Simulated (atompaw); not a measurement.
# Building the PAW (atompaw) potential for actinium (Ac) (PBE, scalar-relativistic).

actinium (Ac), PAW, made with atompaw 4.2.0.5 (PBE, scalar-relativistic). Core [Xe] 4f14 5d10, reference 6s2 6p6 6d1 7s2 7p0. Waves: 6s (bound): rc 2.30 bohr; 7s (bound): rc 2.50 bohr; 6p (bound): rc 2.55 bohr; 7p (bound, empty): rc 3.00 bohr; 6d (bound): rc 3.00 bohr; 6d channel at 0.35 Ry: rc 3.00 bohr; 5f channel at 0.05 Ry: rc 3.00 bohr. Local part: bessel scheme, radius 2.60 bohr. Core correction: smooth core density matched at 1.70 bohr. Augmentation charge: sinc compensation charge, radius 2.35 bohr; PAW radius 3.00 bohr; waves and projectors: custom polynom2 7 10 vanderbiltortho.

All-electron outer shells of the reference configuration (PBE, scalar-relativistic, ld1.x):

| shell | level (eV) | outermost node (bohr) | outermost maximum (bohr) |
| --- | --- | --- | --- |
| 5p | -175.13 | 0.43 | 0.75 |
| 5d | -80.13 | 0.45 | 0.86 |
| 6s | -40.59 | 0.84 | 1.45 |
| 6p | -20.12 | 0.95 | 1.75 |
| 7s | -3.94 | 1.90 | 3.76 |
| 6d | -2.25 | 1.17 | 2.65 |
| 7p | -1.18 | 2.40 | 5.20 |

What the tests gave:

```
Cutoffs needed                                           : 35 Ry and 60 Ry (the cutoffs (Ry, on a coarse ladder) from which the occupation-weighted sum of valence levels, in a spherical-Bessel basis at the reference potential, stays within 10 and 1 mRy of its value at 400 Ry)
Ghost test                                               : no extra level below or beside the all-electron valence levels (s, p, d, f tested) (spherical-Bessel basis up to 400 Ry, 20 bohr box)
Lowest eigenvalue of the overlap operator                : 0.33 (s channel)
Overlap eigenvalues printed by atompaw (projector basis) : 0.29, 0.486, 1.39, 7.87, 341, 2.33e+03, 6.93e+04
Share of each valence orbital outside the PAW sphere     : 6s 1 %, 7s 84 %, 6p 7 %, 7p 96 %, 6d 58 %
```

Generation and tests took about 24 s on one core of a shared server CPU.
